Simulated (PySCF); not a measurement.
# Pu⁺: excitation energy

Pu⁺ [Rn] 5f6 7s1 (8F) → Pu⁺ [Rn] 5f5 6d1 7s1 (high-spin determinant), as a difference of total energies. Computed with PySCF 2.14 in cc-pVDZ-X2C (9s8p6d4f1g, 100 functions), with scalar relativity by spin-free X2C-1e. The calculations carry no spin-orbit coupling.

| method | excitation energy (eV) |
| --- | --- |
| PBE | 2.302 |
| PBE0 | 1.938 |

One determinant can mix LS terms or lose the atom's symmetry, so its energy needn't be that of a pure term.
